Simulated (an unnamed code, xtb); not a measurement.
One start relaxed at several levels (xtb for GFN2-xTB, else the unnamed code in def2-TZVP; the unnamed code runs restricted): F2H6Si3 (intended: SMILES F[SiH2][Si@@H](F)[SiH3]), torsions set: F1-Si2-Si3-Si5 = -60 deg, Si2-Si3-Si5-H9 = -120 deg.

```xyz
11

F      0.9703     2.3071     0.8196
Si    -0.5192     1.7596     0.2498
Si    -0.6455    -0.4532     0.5158
F     -2.1317    -1.0050    -0.0582
Si     1.0038    -1.4208    -0.6357
H     -1.6013     2.4026     1.0096
H     -0.6523     2.0900    -1.1767
H     -0.5124    -0.7863     1.9416
H      0.4277    -2.3299    -1.6375
H      1.8639    -2.1798     0.2842
H      1.7968    -0.3842    -1.3126
```
Charge 0, spin multiplicity 1.

Saddle points are followed down their imaginary modes. Bonds are judged by distance (1.2 times the sum of covalent radii, 1.32 for bridging hydrogen, 1.5 where pieces are held stiffly; atoms across a flat four-ring of two O, N, S or halogen bridges, and doubly bridged s-block atoms, are not joined).

| level | first stationary point | lowering from it (kcal/mol) | final structure | point group | F–Si bonds (Å) | Si–Si bonds (Å) | Si–H bonds (Å) | lowest mode (cm⁻¹) | rough cost (core-s, shared machine) |
|---|---|---|---|---|---|---|---|---|---|
| GFN2-xTB | probably a shallow saddle point (28i cm⁻¹; another run reaches a lower structure with the same bonds) | 0.1 | same bonds | C1 | 1.619 to 1.632 | 2.306 to 2.321 | 1.461 to 1.472 | 25 | - |
| PBE | minimum | 0.0 | same bonds | C1 | 1.628 to 1.635 | 2.356 to 2.370 | 1.496 to 1.500 | 27 | 500 |
| PBE0 | minimum | 0.0 | same bonds | C1 | 1.608 to 1.615 | 2.347 to 2.359 | 1.486 to 1.490 | 29 | 800 |

PBE: Another start of this set ends 0.35 kcal/mol lower at this level (same bonds; that end against this one: another conformation, F–Si–Si–F torsions 77° against 177°; C1).
PBE0: Another start of this set ends 0.28 kcal/mol lower at this level (same bonds; that end against this one: another conformation, F–Si–Si–F torsions 76° against 177°; C1).
